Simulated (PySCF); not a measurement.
Here is a job for PySCF.
```python
from pyscf import gto, scf

mol = gto.Mole()
mol.atom = '''
    O    -0.000000   -0.000000   -0.116636
    H     0.000000    0.000000    0.933091
'''
mol.basis = 'cc-pvdz'
mol.charge = 1
mol.spin = 2
mol.verbose = 3
mol.build()

mf = scf.UHF(mol)
mf.kernel()
mf.analyze()
```

**Question.** What does this run give for the nuclear repulsion energy, HOMO energy, total energy, number of basis functions?

**Answer.** 
```yaml
nuclear_repulsion_energy: 4.0329 Eh
HOMO energy: -30.00 eV
total_energy: -74.9826 Eh
number_of_basis_functions: 19
```

These values belong to the state on which the SCF converged, which isn't shown to be the lowest.
